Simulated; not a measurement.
`CC(C)Br` + `BN[SiH3]` → `BN(C)[SiH3]` + `CCBr` at 600 K and 1 bar (substitution at a C–C bond).

Computed with an electronic-structure code on PBE0-D4/def2-TZVP structures; ΔE is electronic, products minus reactants. CCSD(T)/CBS is the MP2 limit (def2-TZVPP, def2-QZVPP) plus CCSD(T) − MP2 in def2-TZVPP, frozen cores. For Br outer-core shells are correlated without core-valence functions, which leaves a few kJ/mol of doubt a bond. Scalar relativity is left out up to krypton.

| species | CCSD(T)/CBS energy (Eh) | H − E (kJ/mol) | S (J/(mol·K)) |
| --- | --- | --- | --- |
| `CC(C)Br` | -2691.70361 | 298.5 | 391.6 |
| `BN[SiH3]` | -372.22946 | 214.2 | 364.4 |
| `BN(C)[SiH3]` | -411.47782 | 300.3 | 413.5 |
| `CCBr` | -2652.43806 | 211.8 | 342.1 |

H − E and S are ideal-gas, rigid-rotor, harmonic terms from PBE0-D4/def2-TZVP. 1 Eh = 2625.50 kJ/mol, R = 8.31446 J/(mol·K).

**Question.** By hand: ΔE, ΔH, ΔS and ΔG.

**Answer.** ΔE = (-411.47782) + (-2652.43806) − (-2691.70361) − (-372.22946) = 0.01719 Eh = 45.1 kJ/mol. Δ(H − E) = 300.3 + 211.8 − 298.5 − 214.2 = -0.6, so ΔH = 44.5 kJ/mol. ΔS = 413.5 + 342.1 − 391.6 − 364.4 = -0.4 J/(mol·K). ΔG = 44.5 − 600 × (-0.4)/1000 = 44.7 kJ/mol.

**Question.** By hand: the equilibrium constant, and the temperature at which ΔG would vanish if ΔH and ΔS stayed fixed.

**Answer.** log₁₀ K = −ΔG/(RT ln 10) = -3.9. ΔH and −TΔS have one sign here, so there is no such temperature.

The number of gas molecules stays the same, so ΔS is small and ΔH decides. A doubt of 5 kJ/mol in ΔE shifts log₁₀ K by 0.4 here. These are equilibria of isolated gas molecules and say nothing of rates. Largest T1 diagnostic: 0.012 (customary marks: 0.02 for closed shells, 0.045 for open ones).

ΔS is within the doubt of such terms, so its sign, and with it that verdict, could turn.

Wall times of runs on species here (8 to 12 atoms): PBE0-D4/def2-TZVPP single point (4 runs), 1 to 4.9 s each; PBE0-D4/def2-TZVP relaxation (4 runs), 9 to 52 s each; MP2/def2-QZVPP single point (4 runs), 6 to 41 s each; PBE0-D4/def2-TZVP vibrational analysis (4 runs), 32 s to 3.8 min each; CCSD(T)/def2-TZVPP single point (4 runs), 13 s to 11 min each. They ran on 2 to 4 threads of Arm Neoverse V1 or Arm Neoverse V2 (where recorded). Some hosts were shared with other jobs. The program was a development build.
